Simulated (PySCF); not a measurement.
Start geometry of RuCp(CO)2(SeMe) (`C[Se][Ru+]1234(<-[C-]#[O+])(<-[C-]#[O+])<-[cH]5[cH]->1[cH]->2[cH-]->3[cH]->45`) from GFN2-xTB (Å):
```
atom  x, y, z in Å
Ru1   -0.0627    0.5736   -0.3282
C2     0.7008   -0.2781    1.5195
C3    -0.7164   -0.5998    1.4542
C4    -1.3081    0.6172    1.4796
C5    -0.5004    1.6705    1.5874
C6     0.8092    1.1712    1.6244
H7     1.5578   -0.9691    1.6893
H8    -1.0249   -1.5756    1.4996
H9    -2.4866    0.6923    1.6707
H10   -0.7622    2.7179    1.8296
H11    1.7006    1.7006    1.8691
C12    1.3733    0.6755   -1.4298
O13    2.2070    0.7286   -2.1380
C14   -0.9756    1.9079   -1.4298
O15   -1.4395    2.6613   -2.1015
Se16  -1.1742   -1.1518   -1.6793
C17    0.3287   -2.4361   -1.7561
H18    1.1076   -2.0213   -2.3125
H19   -0.0459   -3.3963   -2.2267
H20    0.5739   -2.6742   -0.7221
```

Question: What comes out of this run: PBE0-D3(BJ)/def2-SVP geometry optimisation, gas phase, def2 core potentials past Kr (PySCF 2.14.0)?

Answer: 
```
atom  x, y, z in Å
Ru1   -0.2200    0.6346   -0.2998
C2     0.9327   -0.1442    1.4726
C3    -0.4295   -0.5044    1.6531
C4    -1.2076    0.6831    1.7270
C5    -0.3111    1.7972    1.6058
C6     1.0058    1.2903    1.4486
H7     1.7731   -0.8315    1.3951
H8    -0.8250   -1.5186    1.6673
H9    -2.2851    0.7331    1.8708
H10   -0.5898    2.8494    1.6400
H11    1.9127    1.8843    1.3474
C12    1.0704    0.6372   -1.6313
O13    1.8899    0.6337   -2.4334
C14   -1.3102    1.7196   -1.3445
O15   -1.9840    2.4089   -1.9637
Se16  -1.2820   -1.3156   -1.4584
C17    0.2256   -2.5463   -1.6188
H18    0.9964   -2.1513   -2.2947
H19   -0.1713   -3.4792   -2.0451
H20    0.6716   -2.7663   -0.6387
```

The energy falls by 38.1 kcal/mol over 17 energy and gradient evaluations, the largest force component goes from 0.1881 to 2.6e-04 Eh/bohr, and the atoms move by 0.105 Å rms after alignment. The bond that changes most is C4–H9 (ends: carbon bonded to 2 C, Ru and H; hydrogen on carbon), which shortens by 0.108 Å. Bonds longer at the end by more than 0.005 Å: 15 of 24; shorter: 9. Among the angles that change most is Ru1–C5–H10, from 133.9° to 122.7°. Among the dihedrals that turn most is C6–Ru1–Se16–C17, from -67° to -52°. Rotational constants go from 789.4, 556.1, 506.1 to 789.2, 538.1, 497.3 MHz. The orientation of the end geometry is arbitrary; only internal coordinates are fixed.

The run used 243 basis functions and 142 SCF cycles in all. On an Intel Xeon Platinum 8259CL at 2.50 GHz with 2 threads, no GPU, on a shared host, this took 12 min wall, 27 min CPU and 1.7 GiB of memory at its peak.

PBE0-D3(BJ)/def2-SVP frequencies: not computed here.
